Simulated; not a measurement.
`BN(C)CN` + `OB[SiH3]` → `BOB[SiH3]` + `CNCN`  (ligand exchange at a B–N bond)

Program: an electronic-structure code. Geometries: PBE0-D4/def2-TZVP. ΔE: electronic, gas phase. CBS: MP2 limit from def2 TZ/QZ plus the TZ coupled-cluster correction, frozen cores. Functionals use def2-TZVPP. B3LYP here is the variant with VWN-RPA as its local correlation; programs differ in this. Each species was taken in one conformer, which may not be the lowest.

`BN(C)CN`:

Z-matrix (Å, degrees):
```
C
N 1 1.447
H 1 1.096 2 110.9
H 1 1.096 2 110.9 3 -119.4
H 1 1.088 2 109.9 3 120.3
C 2 1.470 1 111.2 3 59.7
B 2 1.384 1 122.7 3 -120.3
N 6 1.423 2 117.6 1 -180.0
H 6 1.097 2 107.5 1 -57.1
H 6 1.097 2 107.5 1 57.1
H 7 1.198 2 118.3 1 0.0
H 7 1.196 2 120.8 1 -180.0
H 8 1.012 6 111.4 2 -59.9
H 8 1.012 6 111.4 2 59.9
```

`OB[SiH3]`:

```xyz
8

O    -1.625    0.680    0.507
B    -0.787    0.051   -0.344
Si    1.150   -0.223    0.186
H    -2.523    0.765    0.173
H    -1.210   -0.337   -1.405
H     2.041    0.422   -0.822
H     1.470   -1.680    0.177
H     1.486    0.324    1.528
```

`BOB[SiH3]`:

Cartesian coordinates in Å:
```
B -1.316 -0.660 -1.814
O -0.772 -0.580 -0.562
B 0.213 0.295 -0.194
Si 0.927 0.300 1.704
H -0.927 0.078 -2.675
H -2.170 -1.477 -1.990
H 0.637 1.054 -1.028
H 2.397 0.047 1.673
H 0.287 -0.710 2.589
H 0.726 1.653 2.297
```

`CNCN`:

```xyz
12

C     0.362    0.496   -1.306
N    -0.683   -0.154   -0.547
C    -0.535   -0.025    0.893
N     0.486   -0.861    1.469
H     1.316   -0.011   -1.137
H     0.147    0.423   -2.374
H     0.501    1.560   -1.052
H    -1.588    0.203   -0.826
H    -0.311    1.012    1.196
H    -1.496   -0.294    1.339
H     1.412   -0.539    1.219
H     0.389   -1.809    1.126
```

```tsv
level	ΔE (kcal/mol)	difference from CCSD(T)/CBS
PBE-D4	15.1	3.2
r2SCAN-D4	13.4	1.5
PBE0-D4	13.3	1.4
B3LYP-D4	11.9	0.0
ωB97X-V	11.4	-0.5
ωB97M-V	12.2	0.3
B2PLYP	11.5	-0.4
PBE	14.5	2.6
r2SCAN	13.2	1.3
PBE0	12.9	1.0
B3LYP	11.1	-0.8
HF/def2-TZVPP	4.3	-7.6
MP2/def2-TZVPP	12.7	0.8
SCS-MP2/def2-TZVPP	11.2	-0.7
CCSD/def2-TZVPP	11.1	-0.8
CCSD(T)/def2-TZVPP	12.4	0.5
HF/def2-QZVPP	4.0	-7.9
MP2/def2-QZVPP	12.3	0.4
SCS-MP2/def2-QZVPP	10.9	-1.0
HF/CBS(def2)	4.0	-7.9
MP2/CBS(def2)	12.2	0.3
CCSD/CBS(def2)	10.7	-1.2
CCSD(T)/CBS	11.9	0
```

Largest T1 diagnostic among the species: 0.014.

In def2-TZVPP, CCSD(T) changes the Hartree–Fock value by +8.0 kcal/mol (the triples alone add +1.2 kcal/mol) and MP2 changes it by +8.4 kcal/mol. From PBE to PBE0 (25 % exact exchange), in def2-TZVPP and without D4, ΔE moves by −1.6 kcal/mol.

CCSD(T)/CBS has its own doubt, a few kJ/mol and more with outer-core shells, so smaller differences from it don't rank the levels.

Wall-clock times of runs on species here (8 to 14 atoms): PBE-D4/def2-TZVPP single point (4 runs), 1.2 to 3.9 s each on 2 to 4 threads; B3LYP-D4/def2-TZVPP single point (4 runs), 1.9 to 6 s each on 2 to 4 threads; wB97X-V/def2-TZVPP single point (4 runs), 3 to 11 s each on 2 to 4 threads; B97M-V/def2-TZVPP single point (3 runs), 7 to 13 s each on 2 threads; PBE0-D4/def2-TZVP relaxation (4 runs), 10 to 62 s each on 2 to 4 threads; PBE0-D4/def2-TZVP vibrational analysis (3 runs), 57 s to 2.9 min each on 2 threads. They ran on AMD EPYC 9R45 or Arm Neoverse V1. The hosts were shared, so the times are rough. The program was a development build.
